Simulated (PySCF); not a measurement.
Isomers of [C7H16N]+ (charge +1), one GFN2-xTB conformer each. Single-point energies are computed at PBE0/pcSseg-1 (PySCF, gas phase, no added dispersion term), electronic only.

```
            SMILES  GFN2-xTB relative energy (kcal/mol)
C=C(C)C[N+](C)(C)C                                 30.7
C[N+](C)=CC(C)(C)C                                 19.8
 CCC1C[N+](C)(C)C1                                 16.5
   C[NH2+]CC1CCCC1                                 17.8
   C[N+]1(C)CCCCC1                                  0.0
```

Conformers: `[CH2:1]=[C:2]([CH3:3])[CH2:4][N+:5]([CH3:6])([CH3:7])[CH3:8]` (charge +1) with C1–C2–C4–N5 85°; `[CH3:1][CH2:2][CH:3]1[CH2:4][N+:5]([CH3:6])([CH3:7])[CH2:8]1` (charge +1) with C1–C2–C3–C4 74°, C2–C3–C4–N5 127°, C3–C4–N5–C6 106°, C4–N5–C8–C3 8°, C2–C3–C8–N5 -126°; `[CH3:1][NH2+:2][CH2:3][CH:4]1[CH2:5][CH2:6][CH2:7][CH2:8]1` (charge +1) with C1–N2–C3–C4 179°, N2–C3–C4–C5 179°, C3–C4–C5–C6 -165°, C4–C5–C6–C7 31°, C5–C6–C7–C8 -8°, C6–C7–C8–C4 -18°; `[CH3:1][N+:2]1([CH3:3])[CH2:4][CH2:5][CH2:6][CH2:7][CH2:8]1` (charge +1) with C1–N2–C4–C5 -68°, N2–C4–C5–C6 -57°, C4–C5–C6–C7 56°, C5–C6–C7–C8 -56°.

Task: What does PBE0/pcSseg-1 give for the same structures?

Result: 
| SMILES | PBE0/pcSseg-1 E (Eh) | PBE0/pcSseg-1 (kcal/mol) | GFN2-xTB (kcal/mol) | point group |
| --- | --- | --- | --- | --- |
| C[N+]1(C)CCCCC1 | -330.45689 | 0.0 | 0.0 | Cs |
| C[NH2+]CC1CCCC1 | -330.45201 | 3.1 | 17.8 | C1 |
| C[N+](C)=CC(C)(C)C | -330.43477 | 13.9 | 19.8 | C1 |
| CCC1C[N+](C)(C)C1 | -330.42607 | 19.3 | 16.5 | C1 |
| C=C(C)C[N+](C)(C)C | -330.41472 | 26.5 | 30.7 | C1 |

Both levels put the same isomer lowest; measured from each level's own lowest isomer, the values differ by up to 14.7 kcal/mol (C[NH2+]CC1CCCC1: 17.8 against 3.1). Neighbours under 5.0 kcal/mol apart (C[N+]1(C)CCCCC1 and C[NH2+]CC1CCCC1) can change places with a better method, another conformer or zero-point energy.

Task: Which frontier levels and rotational constants go with these structures?

Result: 
```tsv
SMILES	HOMO (eV, PBE0/pcSseg-1)	LUMO (eV)	A, B, C (MHz)
C[N+]1(C)CCCCC1	-13.53	-3.23	3148, 1764, 1544
C[NH2+]CC1CCCC1	-12.27	-4.20	5230, 973.1, 870.5
C[N+](C)=CC(C)(C)C	-13.44	-6.33	3146, 1314, 1184
CCC1C[N+](C)(C)C1	-13.16	-3.43	4309, 1139, 1118
C=C(C)C[N+](C)(C)C	-11.56	-4.27	3169, 1420, 1255
```

Timing: 5 timed runs behind this (PBE0/pcSseg-1 NMR shielding; inputs of 24 atoms) took 39 to 74 s of wall time each (median 55 s), on one thread of Arm Neoverse V2 (where recorded). Some hosts were shared, so the times are rough.
